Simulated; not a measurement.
`FC1([SiH3])C[SiH2]1` and `FC1(F)C[SiH2]1` differ in one atom or group.

PBE0-D4/def2-TZVP geometries, multiplicity 1.

```tsv
property	`FC1([SiH3])C[SiH2]1`
size of the dipole moment (B3LYP/def2-TZVPP) / D	1.70
LUMO energy (ωB97M-V/def2-TZVPP) / eV	1.49
size of the dipole moment (PBE/def2-TZVPP) / D	1.49
HOMO–LUMO gap (ωB97M-V/def2-TZVPP) / eV	10.58
LUMO energy (PBE0/def2-TZVPP) / eV	-0.18
HOMO energy (PBE0/def2-TZVPP) / eV	-6.95
```

(1) What does the change do to each property? (Best estimate.)

Answers

(1) The program gave:
```csv
property,`FC1(F)C[SiH2]1`,shift
size of the dipole moment (B3LYP/def2-TZVPP) / D,2.50,0.80
LUMO energy (ωB97M-V/def2-TZVPP) / eV,1.33,-0.16
size of the dipole moment (PBE/def2-TZVPP) / D,2.19,0.70
HOMO–LUMO gap (ωB97M-V/def2-TZVPP) / eV,10.91,0.33
LUMO energy (PBE0/def2-TZVPP) / eV,-0.36,-0.18
HOMO energy (PBE0/def2-TZVPP) / eV,-7.38,-0.43
```

With PBE0 the HOMO falls by 0.43 eV and the LUMO falls by 0.18 eV, so the gap widens by about 0.25 eV. PBE moves the HOMO by -0.27 eV and ωB97M-V by -0.49 eV. The zero-point energy changes by -59.2 kJ/mol with -9 modes. Dipoles are sizes alone; their direction can turn.

B3LYP here is the variant with VWN-RPA as its local correlation; programs differ in this.

Positive LUMOs are unbound, so they and the gaps depend on the basis.

Wall-clock times of runs on species here (9 to 12 atoms): PBE0-D4/def2-TZVPP single point (2 runs), 3.5 to 4.2 s each; B97M-V/def2-TZVPP single point (2 runs), 12 to 14 s each; PBE0-D4/def2-TZVP relaxation (2 runs), 36 to 39 s each; PBE0-D4/def2-TZVP vibrational analysis (2 runs), 3.2 min each. They ran on 2 to 4 threads of Arm Neoverse V2. The hosts were shared, so the times are rough. The program was a development build.
